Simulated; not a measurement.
Md65+, 36 electrons, occupied as [Ar] 3d9.5 4s2 4p6 4f0.5 (fractional occupations, a model configuration). Method: scalar-relativistic Kohn-Sham, PBE, spin-polarised, spherical densities, point nucleus; open shells are filled with parallel spins first (spin-orbit coupling, left out, can overturn this in heavy ions); computed with a radial shooting solver on a logarithmic mesh with Libxc functionals.

Unscreened Slater integrals over Kohn-Sham orbitals (eV). They are taken over the spin-up orbitals.

\begin{tabular}{lr}
integral & value \\ \hline
F0(4f,4f) & 102.64 \\
F2(4f,4f) & 56.148 \\
F4(4f,4f) & 37.136 \\
F6(4f,4f) & 27.342 \\
F0(4f,4p) & 95.331 \\
F2(4f,4p) & 47.511 \\
G2(4f,4p) & 34.897 \\
G4(4f,4p) & 26.362 \\
F0(4f,4s) & 98.767 \\
G3(4f,4s) & 33.880 \\
F0(4f,3d) & 124.81 \\
F2(4f,3d) & 45.805 \\
F4(4f,3d) & 25.608 \\
G1(4f,3d) & 43.693 \\
G3(4f,3d) & 26.166 \\
G5(4f,3d) & 18.239 \\
F0(4p,4p) & 91.401 \\
F2(4p,4p) & 47.151 \\
F0(4p,4s) & 93.979 \\
G1(4p,4s) & 62.094 \\
F0(4p,3d) & 115.33 \\
F2(4p,3d) & 34.263 \\
G1(4p,3d) & 11.026 \\
G3(4p,3d) & 11.281 \\
F0(4s,4s) & 96.952 \\
F0(4s,3d) & 120.44 \\
G2(4s,3d) & 12.329 \\
F0(3d,3d) & 205.31 \\
F2(3d,3d) & 105.43 \\
F4(3d,3d) & 68.036 \\
\end{tabular}

Derived for the open shells (J is the average intra-shell exchange parameter used in DFT+U). 3d: Racah B = F2/49 - 5 F4/441 = 1.380 eV, C = 35 F4/441 = 5.400 eV, C/B = 3.91, F4/F2 = 0.645, J = (F2 + F4)/14 = 12.39 eV. 4f: F4/F2 = 0.661, F6/F2 = 0.487, J = (286 F2 + 195 F4 + 250 F6)/6435 = 4.683 eV.

Time and hardware: the run behind this needed 0.31 s (wall time) on one thread (processor not recorded).
